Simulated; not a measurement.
Reactions of BFGeH$_{4}$O (`FB[O][GeH3]`).

Isolated molecules relaxed with PBE0-D4/def2-TZVP; ΔE leaves out vibrations. CCSD(T)/CBS is the MP2 limit (def2-TZVPP, def2-QZVPP) plus CCSD(T) − MP2 in def2-TZVPP, frozen cores. This one scheme is used for every species. Functionals use def2-TZVPP. def2 core potentials past Kr. For Ge, Sn outer-core shells are correlated without core-valence functions, which leaves a few kJ/mol of doubt a bond. Scalar relativity is left out up to krypton. One conformer a species, not always the lowest.

| reaction | r2SCAN-D4 (kJ/mol) | HF/CBS(def2) (kJ/mol) | PBE0-D4 (kJ/mol) | CCSD/CBS(def2) (kJ/mol) |
| --- | --- | --- | --- | --- |
| `FB[O][GeH3]` + `[SiH3]BCl` → `FBBCl` + `[SiH3][O][GeH3]` | 73 | 50 | 74 | 62 |
| `FB[O][GeH3]` + `[NH2][GeH2][OH]` → `[NH2][GeH2][O]BF` + `[OH][GeH3]` | -9 | -7 | -9 | -8 |
| `FB[O][GeH3]` + `C=C[SiH3]` → `C=C[SiH2][GeH3]` + `OBF` | 2 | 35 | -7 | 7 |
| `FB[O][GeH3]` + `CC[SiH](F)[AlH2]` → `F[SiH]([AlH2])[GeH3]` + `CCOBF` | 76 | 93 | 70 | 84 |
| `FB[O][GeH3]` + `OC(O)O` → `OC(O)[O][GeH3]` + `OBF` | -3 | 5 | -2 | -1 |
| `FB[O][GeH3]` + `O=C([SiH3])S` → `O=C(S)BF` + `[SiH3][O][GeH3]` | 59 | 43 | 61 | 52 |
| `FB[O][GeH3]` + `N[SiH2]S` → `N[SiH2][S][GeH3]` + `OBF` | -30 | -10 | -36 | -26 |
| `FB[O][GeH3]` + dimethylamine → `CN(C)BF` + `[OH][GeH3]` | 8 | 26 | 6 | 10 |
| `FB[O][GeH3]` + `N[CH2][SnH3]` → `FBN[CH2][SnH3]` + `[OH][GeH3]` | 12 | 28 | 10 | 15 |
| `FB[O][GeH3]` + `O[BH][AlH][F]` → `[F][AlH][GeH3]` + `OBOBF` | -162 | -153 | -158 | -155 |

Task: Give the CCSD(T)/CBS values in the same order. (Best estimate.)

Result: the program gave: 65, -8, 5, 83, -2, 54, -29, 8, 14, -154 kJ/mol.

Largest T1 diagnostic: 0.017, for `O=C(S)BF`.

Wall times of runs on species here (5 to 13 atoms): PBE0-D4/def2-TZVPP single point (26 runs), 0.4 to 11 s each; PBE0-D4/def2-TZVP vibrational analysis (23 runs), 11 s to 6.4 min each. They ran on 2 to 4 threads of various AMD EPYC, Arm Neoverse and Intel Xeon processors (where recorded). Some hosts were shared, and the program was a development build.
